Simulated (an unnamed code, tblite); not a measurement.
Removing and adding an electron: `CCC(Cl)CC(Cl)CC(Cl)CC(Cl)CC(Cl)CC(Cl)CC(C)Cl`. Charge 0, multiplicity 1. Geometry: PBE-D4/def2-SVP. The unnamed code, gas phase; energy differences of separate SCF runs; the oxidised species was run as a doublet alone; the reduced species was run as a doublet alone.

```xyz
50

C    -1.082   -5.422    3.825
C     0.197   -4.764    3.310
C     0.601   -5.207    1.906
Cl   -0.725   -4.733    0.708
C     1.986   -4.783    1.403
C     2.437   -3.317    1.384
Cl    2.719   -2.685    3.077
C     1.568   -2.308    0.635
C     1.399   -2.613   -0.853
Cl    3.032   -2.674   -1.677
C     0.427   -1.672   -1.575
C     0.426   -0.186   -1.212
Cl    2.077    0.542   -1.497
C    -0.673    0.562   -1.975
C    -1.001    1.976   -1.473
Cl   -2.765    2.305   -1.868
C    -0.114    3.079   -2.046
C    -0.103    4.429   -1.326
Cl    0.413    4.170    0.420
C    -1.387    5.251   -1.357
C    -1.252    6.667   -0.805
C    -2.565    7.433   -0.788
Cl   -0.027    7.602   -1.801
H    -0.993   -6.528    3.837
H    -1.947   -5.162    3.183
H    -1.309   -5.091    4.857
H     0.115   -3.659    3.344
H     1.053   -5.011    3.977
H     0.571   -6.315    1.857
H     2.114   -5.172    0.369
H     2.724   -5.341    2.019
H     3.445   -3.299    0.927
H     2.031   -1.307    0.753
H     0.555   -2.270    1.089
H     1.005   -3.637   -0.982
H     0.554   -1.793   -2.671
H    -0.593   -2.047   -1.332
H     0.261   -0.061   -0.122
H    -1.592   -0.047   -1.857
H    -0.443    0.577   -3.061
H    -0.953    2.005   -0.365
H     0.924    2.687   -2.033
H    -0.380    3.247   -3.113
H     0.713    5.044   -1.756
H    -1.738    5.302   -2.412
H    -2.186    4.729   -0.789
H    -0.804    6.624    0.209
H    -2.996    7.505   -1.807
H    -2.422    8.458   -0.397
H    -3.296    6.909   -0.137
```

The xTB rows come from tblite. Single mean-field runs in def2-TZVP are fitted with def2-universal-jkfit. HOMO above LUMO, or a gap near zero within one spin, warns that the state may not be the lowest or that an electron is smeared out.

| level | −HOMO (eV) | vertical IE (eV) | −LUMO (eV) | vertical EA (eV) | HOMO–LUMO gap (eV) | IE − EA (eV) | remarks |
| --- | --- | --- | --- | --- | --- | --- | --- |
| GFN1-xTB | 12.28 | 13.69 | 6.31 | 4.72 | 5.98 | 8.96 | – |
| GFN2-xTB | 11.13 | 12.59 | 5.20 | 3.75 | 5.92 | 8.84 | – |
| PBE-D4/def2-TZVP | 6.58 | 8.31 | 0.98 | -0.56 | 5.60 | 8.87 | HOMO above zero (-1 doublet), gap within one spin near zero (+1 doublet), gap within one spin near zero (-1 doublet) |
| r2SCANh-D4/def2-TZVP | 7.39 | 8.89 | 0.32 | -1.00 | 7.07 | 9.89 | HOMO above zero (-1 doublet) |
| PBE0-D4/def2-TZVP | 7.94 | 9.22 | -0.12 | -1.20 | 8.06 | 10.42 | HOMO above zero (-1 doublet) |

   A HOMO above zero means that the electron is unbound at that level or that self-interaction error raises the level; the energy of removing that electron tells which. Raw xTB energy differences between charge states are shifted by several eV; the methods need an empirical correction for them. Sets without diffuse functions give affinities that are too small. A negative affinity means that the extra electron isn't bound; its size then hangs on the basis.

Wall-clock times with 50 atoms in the input: PBE-D4/def2-TZVP single point in the unnamed code (3 runs), 8 to 20 s each on one NVIDIA H100 GPU, with 2 threads; PBE0-D4/def2-TZVP single point in the unnamed code (3 runs), 13 to 31 s each on one NVIDIA H100 GPU, with 2 threads; r2SCANh-D4/def2-TZVP single point in the unnamed code (3 runs), 17 to 34 s each on one NVIDIA H100 GPU, with 2 threads. They ran on 2 threads of AMD EPYC 7R13, plus one NVIDIA H100 GPU. The times give a sense of scale, and aren't a controlled comparison. The hosts and some GPUs were shared with other jobs. The unnamed code was a development build.
